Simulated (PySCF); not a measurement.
Isomers of C3H5FSSi.

All values: PBE0/def2-SVPD (PySCF) at GFN2-xTB geometries, gas phase, one conformer each. Core orbitals are frozen in the response; Δα² is half the sum of the squared differences of the principal polarisabilities.

Question: Rank by dipole moment, highest first.
A. `C=C1[SiH2][C@H](F)S1`
B. `[F:1][C@@H:2]1[SiH2:3][CH:4]=[CH:5][S:6]1` with F1–C2–Si3–C4 -109°, C2–Si3–C4–C5 -6°, C4–C5–S6–C2 7°, F1–C2–S6–C5 110°
C. `C1[Si@@H](F)C=CS1`
D. `[F:1][CH2:2][C:3]([SiH3:4])=[C:5]=[S:6]` with F1–C2–C3–Si4 40°
E. `[CH:1]#[C:2][Si@@H:3]([F:4])[S:5][CH3:6]` with C2–Si3–S5–C6 -66°
F. `S1C=CC[Si@H]1F`

Answer: F (2.50 D), A (2.34 D), B (2.10 D), E (1.82 D), C (1.26 D), D (0.96 D).

Question: Rank by polarisability anisotropy Δα, lowest first.
A. `[F:1][CH2:2][SiH2:3][CH:4]=[C:5]=[S:6]` with F1–C2–Si3–C4 55°, C2–Si3–C4–C5 158°
B. `[F:1][C@@H:2]1[SiH2:3][CH:4]=[CH:5][S:6]1` with F1–C2–Si3–C4 -109°, C2–Si3–C4–C5 -6°, C4–C5–S6–C2 7°, F1–C2–S6–C5 110°
C. `C=C1[SiH2][C@H](F)S1`
D. `[F:1][CH2:2][C:3]([SiH3:4])=[C:5]=[S:6]` with F1–C2–C3–Si4 40°
E. `F[Si@@H]1CC=CS1`
F. `F[Si@H]1C=CSC1`

Answer: E (4.04 Å³), B (4.44 Å³), F (4.70 Å³), C (5.00 Å³), D (9.09 Å³), A (10.38 Å³).

Question: Rank by HOMO energy, lowest first.
A. `C1[Si@H](SC=C1)F`
B. `[F:1][CH2:2][SiH2:3][CH:4]=[C:5]=[S:6]` with F1–C2–Si3–C4 55°, C2–Si3–C4–C5 158°
C. `[CH:1]#[C:2][Si@@H:3]([F:4])[S:5][CH3:6]` with C2–Si3–S5–C6 -66°

Answer: C (-7.19 eV), B (-6.78 eV), A (-6.61 eV).

All values together:

```json
{"SMILES": "F[C@@H]1[SiH2]C=CS1", "μ (D)": "2.10", "HOMO (eV)": "-6.67", "LUMO (eV)": "-0.80", "α (Å³)": "11.78", "Δα (Å³)": "4.44"}
{"SMILES": "C=C1[SiH2][C@H](F)S1", "μ (D)": "2.34", "HOMO (eV)": "-6.68", "LUMO (eV)": "-0.95", "α (Å³)": "12.24", "Δα (Å³)": "5.00"}
{"SMILES": "C#C[Si@@H](F)SC", "μ (D)": "1.82", "HOMO (eV)": "-7.19", "LUMO (eV)": "-0.82", "α (Å³)": "11.74", "Δα (Å³)": "4.05"}
{"SMILES": "FCC([SiH3])=C=S", "μ (D)": "0.96", "HOMO (eV)": "-6.74", "LUMO (eV)": "-2.35", "α (Å³)": "13.33", "Δα (Å³)": "9.09"}
{"SMILES": "F[Si@@H]1CC=CS1", "μ (D)": "2.50", "HOMO (eV)": "-6.61", "LUMO (eV)": "-0.22", "α (Å³)": "11.18", "Δα (Å³)": "4.04"}
{"SMILES": "F[Si@H]1C=CSC1", "μ (D)": "1.26", "HOMO (eV)": "-6.54", "LUMO (eV)": "-0.87", "α (Å³)": "11.32", "Δα (Å³)": "4.70"}
{"SMILES": "FCC1=C[SiH2]S1", "μ (D)": "1.31", "HOMO (eV)": "-6.49", "LUMO (eV)": "-0.83", "α (Å³)": "11.96", "Δα (Å³)": "4.72"}
{"SMILES": "FC[SiH2]C=C=S", "μ (D)": "1.57", "HOMO (eV)": "-6.78", "LUMO (eV)": "-2.17", "α (Å³)": "13.32", "Δα (Å³)": "10.38"}
```

Conformers: `[F:1][C@@H:2]1[SiH2:3][CH:4]=[CH:5][S:6]1` with F1–C2–Si3–C4 -109°, C2–Si3–C4–C5 -6°, C4–C5–S6–C2 7°, F1–C2–S6–C5 110°; `[CH:1]#[C:2][Si@@H:3]([F:4])[S:5][CH3:6]` with C2–Si3–S5–C6 -66°; `[F:1][CH2:2][C:3]([SiH3:4])=[C:5]=[S:6]` with F1–C2–C3–Si4 40°; `[F:1][CH2:2][C:3]1=[CH:4][SiH2:5][S:6]1` with F1–C2–C3–C4 0°; `[F:1][CH2:2][SiH2:3][CH:4]=[C:5]=[S:6]` with F1–C2–Si3–C4 55°, C2–Si3–C4–C5 158°.

Time and hardware: 8 timed runs behind this (TDDFT PBE0/def2-SVPD; inputs of 11 atoms) took 8.8 to 45 s of wall time each (median 40 s), on one thread of AMD EPYC 9R45 or Arm Neoverse N1. The hosts were shared with other jobs.
